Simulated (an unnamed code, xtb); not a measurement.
One start relaxed at several levels (xtb for GFN2-xTB, else the unnamed code in def2-TZVP; correlated levels with the program's default frozen cores; the unnamed code runs restricted): [Ge(O)H]+, start shape: bent 120.

```xyz
3

Ge    -0.1591    -0.3767    -0.3290
O      0.0203     1.2141    -0.7249
H      0.1388    -0.8374     1.0539
```
Charge +1, spin multiplicity 1.

Bonds are judged by distance (1.2 times the sum of covalent radii, 1.32 for bridging hydrogen, 1.5 where pieces are held stiffly; atoms across a flat four-ring of two O, N, S or halogen bridges, and doubly bridged s-block atoms, are not joined).

```tsv
level	first stationary point	lowering from it (kcal/mol)	final structure	point group	Ge–O bonds (Å)	Ge–H bonds (Å)	lowest mode (cm⁻¹)	rough cost (core-s, shared machine)
GFN2-xTB	minimum	0.0	same bonds, linear	C∞v	1.561	1.596	454	-
HF	minimum	0.0	same bonds, linear	C∞v	1.557	1.503	538	20
r2SCAN0	minimum	0.0	same bonds, linear	C∞v	1.573	1.508	492	40
MP2	minimum	0.0	same bonds, linear	C∞v	1.596	1.510	463	40
CCSD(T)	minimum	0.0	same bonds, linear	C∞v	1.598	1.519	437	400
```

CCSD(T): The T1 diagnostic is 0.029, a warning sign for a single-reference method.
